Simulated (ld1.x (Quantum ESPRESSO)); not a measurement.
indium: RRKJ pseudisation with Wu–Cohen, scalar-relativistic reference atom.

- Element: indium
- Generator: ld1.x (Quantum ESPRESSO) 7.5
- Type: norm-conserving RRKJ (Kleinman–Bylander form)
- Functional: Wu–Cohen
- Relativity: scalar-relativistic
- Frozen core: [Kr]
- Valence charge: 13
- Reference configuration: 4d10 5s1 5p0 (charge +2)
- Partial waves: 5s (bound): rc 1.75 bohr; 4d (bound): rc 1.15 bohr; 5p (bound, empty): rc 2.00 bohr
- Local potential: the p channel
- Core correction: Bessel-smoothed model core inside 0.90 bohr

(1) Does this generation succeed?

## Answers

(1) No. ld1.x (Quantum ESPRESSO) 7.5 stopped with "compute_chi: n is too large": the Bessel-function wave could not be built (negative determinant in compute_phi), and the routine for χ then failed on it.

Run time: the run behind this lasted 0.62 s of wall time on one thread (processor not recorded).
